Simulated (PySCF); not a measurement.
# MB for M along the halogens

MP2 with triple-zeta basis sets in PySCF, for the lowest determinant that a PBE0 search found; no spin–orbit coupling. De refers to high-spin ground-configuration atoms.

```csv
M,basis,"reference, frozen orbitals",state (unpaired electrons),Re (Å),ωe (cm⁻¹),De (eV)
F,def2-TZVPP,"RHF, 2",singlet (closed shell),1.269,1409,8.07
Cl,def2-TZVPP,"RHF, 6",singlet (closed shell),1.712,863,5.37
Br,def2-TZVPP,"RHF, 10",singlet (closed shell),1.881,710,4.62
I,def2-TZVPP,"RHF, 5",singlet (closed shell),2.105,606,3.81
At,def2-TZVPP,"RHF, 5",singlet (closed shell),2.202,566,3.50
```

The shortest bond is that of BF (1.269 Å), the longest that of BAt (2.202 Å).

Relativity is treated differently too: F no relativity; Cl no relativity; Br no relativity; I scalar-relativistic core potentials; At scalar-relativistic core potentials.

Down a group bonds as a rule get longer and wavenumbers fall, partly through the reduced mass; this series shows no clear exception.

Correlated steps freeze the inner cores (2 to 10 orbitals); shallow outer-core shells are correlated. Spin–orbit coupling is left out, which matters for elements this heavy, above all for dissociation energies. Where the molecule has an RHF reference, its open-shell atoms are computed with UHF.
